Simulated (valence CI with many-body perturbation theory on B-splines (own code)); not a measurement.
E1 transitions of No²⁰⁺

Level of theory: relativistic CI+MBPT: four valence electrons over a frozen Dirac-Fock core [Xe] 4f14 5d10, radial functions for each j: 8 s, 8 p, 9 d, 9 f, 6 g, 3 h, 2 i, with the one-electron correlation potential Σ1, the two-electron term Σ2, the three-electron term Σ3, Breit, model QED; selected CI, second order for the rest, scaled by the run's own slope (own B-spline code, finite nucleus).

No measured spectrum was set against this ion. As an estimate, terms of the open shell hold to a few per cent of their energy, and close levels can change places; configurations with another count of f electrons can be misplaced by thousands of cm⁻¹. Core correlation moves these levels by up to 16000 cm⁻¹, and in measured spectra 5 to 20 % of such shifts remained as error; rates that hang on mixing are uncertain with them.

Lines 1 to 50 of 204 in falling wavelength, among levels below 28.802 eV, chosen from the strongest by gf and those to the six lowest levels. Wavelengths and rates use the calculated energies, so an error of 2000 cm⁻¹ moves a line at 2024 Å by 4 % and its rate by three times that or more. Electric multipoles are in the length gauge, E1 and E2 with the static RPA response of the core. Weak lines are less certain than strong ones. Lines between different terms over intervals too small for the method are left out, as are lines whose strength nearly cancels. Where a level lies close to another of its J and parity, the split of strength between their lines is uncertain. The highest levels of a list are the least certain.

Levels are named by their leading jj configuration (3d3/2^4 stands for four electrons in 3d with j = 3/2), which in mixed levels can hold well under half, so a name can repeat and another be missing. Letters in brackets count levels of one name in rising energy.

| λ vac (Å) | Upper | Lower | A (s⁻¹) | S (a.u.) |
| --- | --- | --- | --- | --- |
| 2024 | (5f5/2^3 6s) J=3 | (5f5/2 6s^2 6p1/2) J=3 | 1.66e+04 | 4.75e-04 |
| 1864 | (5f5/2^2 5f7/2 6s) J=4 [a] | (5f5/2 6s^2 6p1/2) J=3 | 1.02e+04 | 2.94e-04 |
| 1777 | (5f5/2 5f7/2^2 6s) J=4 [b] | (5f7/2 6s^2 6p1/2) J=4 | 2.11e+04 | 5.27e-04 |
| 1573 | (5f5/2 5f7/2^2 6s) J=5 [c] | (5f7/2 6s^2 6p1/2) J=4 | 1.33e+04 | 2.80e-04 |
| 1483 | (5f5/2^2 5f7/2 6s) J=4 [c] | (5f5/2 6s^2 6p1/2) J=3 | 1.55e+04 | 2.24e-04 |
| 1448 | (5f5/2^2 5f7/2 6s) J=3 [b] | (5f5/2 6s^2 6p1/2) J=3 | 7.81e+04 | 8.19e-04 |
| 1423 | (5f5/2 5f7/2^2 6s) J=2 [b] | (5f7/2 6s^2 6p1/2) J=3 | 6.19e+04 | 4.40e-04 |
| 1356 | (5f5/2^2 5f7/2 6s) J=1 [c] | (5f5/2 6s^2 6p1/2) J=2 | 1.70e+05 | 6.27e-04 |
| 1350 | (5f5/2^2 5f7/2 6s) J=2 [d] | (5f5/2 6s^2 6p1/2) J=2 | 1.08e+05 | 6.56e-04 |
| 1209 | (5f5/2^2 5f7/2 6s) J=3 [d] | (5f5/2 6s^2 6p1/2) J=3 | 5.84e+04 | 3.57e-04 |
| 1191 | (5f5/2 5f7/2^2 6s) J=2 [a] | (5f5/2 6s^2 6p1/2) J=2 | 1.03e+05 | 4.29e-04 |
| 1184 | (5f5/2^2 5f7/2 6s) J=1 [c] | (5f7/2^2 6s^2) J=0 | 2.85e+05 | 7.01e-04 |
| 1130 | (5f5/2^2 5f7/2 6s) J=4 [d] | (5f5/2 6s^2 6p1/2) J=3 | 6.31e+04 | 4.04e-04 |
| 1087 | (5f5/2^2 5f7/2 6s) J=2 [a] | (5f7/2^2 6s^2) J=2 | 8.19e+04 | 2.60e-04 |
| 1012 | (5f5/2 5f7/2^2 6s) J=1 [a] | (5f7/2^2 6s^2) J=0 | 1.35e+05 | 2.07e-04 |
| 1002 | (5f5/2^3 6s) J=4 | (5f5/2 5f7/2 6s^2) J=3 | 3.60e+03 | 1.61e-05 |
| 1000 | (5f5/2^3 6s) J=2 [a] | (5f5/2 5f7/2 6s^2) J=1 | 3.77e+05 | 9.32e-04 |
| 999.5 | (5f5/2^3 6s) J=4 | (5f5/2 5f7/2 6s^2) J=4 | 6.78e+04 | 3.01e-04 |
| 958.5 | (5f5/2^2 5f7/2 6s) J=2 [b] | (5f7/2^2 6s^2) J=2 | 1.76e+05 | 3.82e-04 |
| 938.5 | (5f5/2^3 6s) J=4 | (5f5/2 5f7/2 6s^2) J=5 | 2.40e+02 | 8.80e-07 |
| 933.8 | (5f5/2^2 5f7/2 6s) J=7 [a] | (5f7/2^2 6s^2) J=6 | 1.66e+05 | 1.00e-03 |
| 932.0 | (5f5/2 5f7/2^2 6s) J=1 [b] | (5f7/2^2 6s^2) J=0 | 7.10e+05 | 8.51e-04 |
| 924.6 | (5f5/2^3 6s) J=2 [a] | (5f5/2 5f7/2 6s^2) J=2 | 3.17e+05 | 6.19e-04 |
| 915.8 | (5f5/2^3 6s) J=5 | (5f5/2 5f7/2 6s^2) J=4 | 3.27e+05 | 1.36e-03 |
| 903.2 | (5f5/2^2 5f7/2 6s) J=3 [c] | (5f7/2^2 6s^2) J=2 | 4.77e+05 | 1.21e-03 |
| 893.8 | (5f5/2^2 5f7/2 6s) J=3 [a] | (5f7/2^2 6s^2) J=4 | 7.54e+04 | 1.86e-04 |
| 876.9 | (5f5/2^2 5f7/2 6s) J=2 [c] | (5f7/2^2 6s^2) J=2 | 1.73e+05 | 2.87e-04 |
| 872.8 | (5f5/2^2 5f7/2 6s) J=5 [b] | (5f7/2^2 6s^2) J=4 | 5.20e+05 | 1.88e-03 |
| 871.9 | (5f5/2^3 6s) J=1 | (5f5/2^2 6s^2) J=0 | 1.14e+05 | 1.11e-04 |
| 864.3 | (5f5/2^3 6s) J=5 | (5f5/2 5f7/2 6s^2) J=5 | 2.07e+05 | 7.27e-04 |
| 860.9 | (5f5/2^2 5f7/2 6s) J=6 [a] | (5f5/2 5f7/2 6s^2) J=6 | 9.38e+04 | 3.84e-04 |
| 853.3 | (5f5/2^2 5f7/2 6s) J=2 [a] | (5f5/2 5f7/2 6s^2) J=1 | 6.74e+05 | 1.03e-03 |
| 850.3 | (5f5/2^2 5f7/2 6s) J=6 [b] | (5f7/2^2 6s^2) J=6 | 3.85e+05 | 1.52e-03 |
| 834.3 | (5f5/2^2 5f7/2 6s) J=4 [b] | (5f7/2^2 6s^2) J=4 | 7.72e+04 | 1.99e-04 |
| 830.8 | (5f5/2^2 5f7/2 6s) J=3 [d] | (5f7/2^2 6s^2) J=2 | 2.62e+05 | 5.19e-04 |
| 830.1 | (5f5/2^3 6s) J=3 | (5f5/2 5f7/2 6s^2) J=2 | 4.39e+05 | 8.67e-04 |
| 819.4 | (5f5/2^2 5f7/2 6s) J=5 [a] | (5f5/2 5f7/2 6s^2) J=6 | 5.12e+04 | 1.53e-04 |
| 809.2 | (5f5/2^2 5f7/2 6s) J=4 [c] | (5f7/2^2 6s^2) J=4 | 7.83e+04 | 1.84e-04 |
| 798.4 | (5f5/2^3 6s) J=2 [a] | (5f5/2 5f7/2 6s^2) J=3 | 3.38e+05 | 4.24e-04 |
| 797.6 | (5f5/2^2 5f7/2 6s) J=2 [a] | (5f5/2 5f7/2 6s^2) J=2 | 1.37e+06 | 1.71e-03 |
| 781.0 | (5f5/2^2 5f7/2 6s) J=1 [a] | (5f5/2 5f7/2 6s^2) J=1 | 1.12e+06 | 7.90e-04 |
| 780.6 | (5f5/2^2 5f7/2 6s) J=6 [c] | (5f7/2^2 6s^2) J=6 | 1.44e+05 | 4.38e-04 |
| 772.0 | (5f5/2^2 5f7/2 6s) J=2 [b] | (5f5/2 5f7/2 6s^2) J=1 | 6.52e+05 | 7.40e-04 |
| 766.9 | (5f5/2^2 5f7/2 6s) J=7 [a] | (5f5/2 5f7/2 6s^2) J=6 | 7.17e+04 | 2.39e-04 |
| 765.4 | (5f5/2^2 5f7/2 6s) J=5 [c] | (5f7/2^2 6s^2) J=4 | 8.52e+04 | 2.07e-04 |
| 758.1 | (5f5/2 5f7/2^2 6s) J=3 [a] | (5f7/2^2 6s^2) J=2 | 1.56e+06 | 2.35e-03 |
| 753.3 | (5f5/2^3 6s) J=2 [b] | (5f5/2 5f7/2 6s^2) J=3 | 8.53e+04 | 9.00e-05 |
| 752.1 | (5f5/2 5f7/2^2 6s) J=2 [a] | (5f7/2^2 6s^2) J=2 | 1.13e+05 | 1.19e-04 |
| 745.0 | (5f5/2^2 5f7/2 6s) J=7 [c] | (5f7/2^2 6s^2) J=6 | 3.16e+06 | 9.67e-03 |
| 742.8 | (5f5/2^2 5f7/2 6s) J=5 [a] | (5f5/2 5f7/2 6s^2) J=4 | 1.36e+06 | 3.01e-03 |

The calculation behind this took 7.6 min (wall time) on one thread of Intel Xeon at 2.3 GHz. The host was shared with other jobs.
